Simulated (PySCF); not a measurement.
The group X on CF3-X is varied. Isolated molecules, 0 K electronic values unless said otherwise. Strings in code marks are SMILES.

All values below come from PySCF with PBE-D3(BJ)/def2-TZVP // B3LYP-D3(BJ)/def2-TZVP. Delta-SCF ions had no search for a lower state. Excitations are Tamm–Dancoff values on a coarser integration grid. The basis has no diffuse functions, so Rydberg states are missing or too high.

```tsv
species	HOMO (eV)	S1–T1 gap (TDA) (eV)	HOMO–LUMO gap (eV)	dipole moment (D)	vertical ionisation energy (Delta-SCF) (eV)
X = chloro (`FC(F)(F)Cl`)	-8.46	1.00	7.23	0.27	(withheld)
X = bromo	-7.76	0.84	(withheld)	0.25	(withheld)
X = hydroxy (`FC(F)(F)O`)	-8.59	0.42	8.35	1.96	(withheld)
X = germyl	(withheld)	0.72	7.45	2.01	11.25
```

Task: Some entries are withheld; supply them.

Result: 
- X = chloro (`FC(F)(F)Cl`), vertical ionisation energy (Delta-SCF) (eV): 12.51
- X = bromo, HOMO–LUMO gap (eV): 5.69
- X = bromo, vertical ionisation energy (Delta-SCF) (eV): 11.62
- X = hydroxy (`FC(F)(F)O`), vertical ionisation energy (Delta-SCF) (eV): 12.92
- X = germyl, HOMO (eV): -7.88
